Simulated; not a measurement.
Correlation energies from several functionals, in hartree. Species: Ag+ [Kr] 4d10; Am2+ [Rn] 5f7; Cl2+ [Ne] 3s2 3p3. Calculated with a radial shooting solver on a logarithmic mesh with Libxc functionals: non-relativistic Kohn-Sham, r2SCAN, spin-polarised, spherical densities, point nucleus; meta-GGA in the generalised Kohn-Sham scheme. Every spin shell is full or empty, so the densities are truly spherical. Functionals are evaluated on that one density, not self-consistently.

| functional | Ag+ | Am2+ | Cl2+ |
|---|---|---|---|
| PW92 | -4.4129 | -9.9569 | -1.1955 |
| VWN5 | -4.4324 | -9.9965 | -1.2017 |
| PZ | -4.4105 | -9.9605 | -1.1894 |
| Wigner | -2.4694 | -4.9723 | -0.70551 |
| PBE | -2.4601 | -5.9427 | -0.55485 |
| PBEsol | -2.7819 | -6.6270 | -0.65159 |
| PW91 | -2.6569 | -6.3651 | -0.61317 |
| AM05 | -4.1084 | -9.4194 | -1.0840 |
| OP (B88) | -2.2828 | -5.0371 | -0.57999 |
| TPSS | -2.4620 | -5.9396 | -0.56105 |
| revTPSS | -2.4911 | -5.9834 | -0.57485 |
| SCAN | -2.4491 | -5.9901 | -0.55225 |
| B95 | -2.9827 | -7.4238 | -0.65543 |
| Tao-Mo | -2.3749 | -5.8279 | -0.50876 |

Time and hardware: 3 timed runs behind this needed 0.09 to 0.2 s of wall time each, on one thread (processor not recorded).
